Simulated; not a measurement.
Reactions of CH9SbSi2, SMILES `C[SiH]([SiH3])[SbH2]`.

Program: an electronic-structure code. Geometries: PBE0-D4/def2-TZVP. ΔE: electronic, gas phase. CBS: MP2 limit from def2 TZ/QZ plus the TZ coupled-cluster correction, frozen cores. This one scheme is used for every species. DFT in def2-TZVPP. B3LYP here is the variant with VWN-RPA as its local correlation; programs differ in this. Elements past krypton have def2 core potentials. For Ge, I, Sb outer-core shells are correlated without core-valence functions, which leaves a few kJ/mol of doubt a bond. Scalar relativity is left out up to krypton. Each species was taken in one conformer, which may not be the lowest. Close contacts that the SMILES don't draw, and that count in the energies: Cl···B 2.08 Å in `BC(C)(F)Cl`.

| reaction | CCSD(T)/CBS(def2) (kcal/mol) |
| --- | --- |
| `C[SiH]([SiH3])[SbH2]` + `NBOCN` → `C[SiH]([SiH3])BN` + `NC[O][SbH2]` | 39.0 |
| `C[SiH]([SiH3])[SbH2]` + H–F → `C[SiH](F)[SiH3]` + `[SbH3]` | ? |
| `C[SiH]([SiH3])[SbH2]` + BH₃ → `B[SiH](C)[SiH3]` + `[SbH3]` | 14.0 |
| `C[SiH]([SiH3])[SbH2]` + `CC(N)O` → `C[CH](N)[SbH2]` + `C[SiH](O)[SiH3]` | ? |
| `C[SiH]([SiH3])[SbH2]` + `[SiH3]I` → `C[SiH]([SiH3])[SiH3]` + `[SbH2][I]` | 7.7 |
| `C[SiH]([SiH3])[SbH2]` + `[AlH2][SiH2][GeH3]` → `[SiH3][SiH2][GeH3]` + `C[SiH]([AlH2])[SbH2]` | -2.6 |
| `C[SiH]([SiH3])[SbH2]` + `C[SiH2]S[SiH3]` → `C[SiH2][S][SbH2]` + `C[SiH]([SiH3])[SiH3]` | 11.8 |
| `C[SiH]([SiH3])[SbH2]` + `BC(C)(F)Cl` → `BC(C)(F)[SiH3]` + `C[SiH](Cl)[SbH2]` | -26.8 |

Problem. Fill in the missing values. (Best estimate.)

Solution. The program gave: `C[SiH]([SiH3])[SbH2]` + H–F → `C[SiH](F)[SiH3]` + `[SbH3]`: -19.2 kcal/mol; `C[SiH]([SiH3])[SbH2]` + `CC(N)O` → `C[CH](N)[SbH2]` + `C[SiH](O)[SiH3]`: -13.8 kcal/mol.

Largest T1 diagnostic: 0.014, for `[SbH3]`.

Wall-clock times of runs on species here (2 to 15 atoms): PBE0-D4/def2-TZVPP single point (23 runs), 0.15 to 8 s each; PBE0-D4/def2-TZVP relaxation (23 runs), 0.76 s to 2.9 min each; CCSD(T)/def2-TZVPP single point (23 runs), 0.25 s to 16 min each; PBE0-D4/def2-TZVP vibrational analysis (20 runs), 1.2 s to 5.2 min each. They ran on 2 to 4 threads of various AMD EPYC, Arm Neoverse and Intel Xeon processors (where recorded). Some hosts were shared, so the times are rough. The program was a development build.
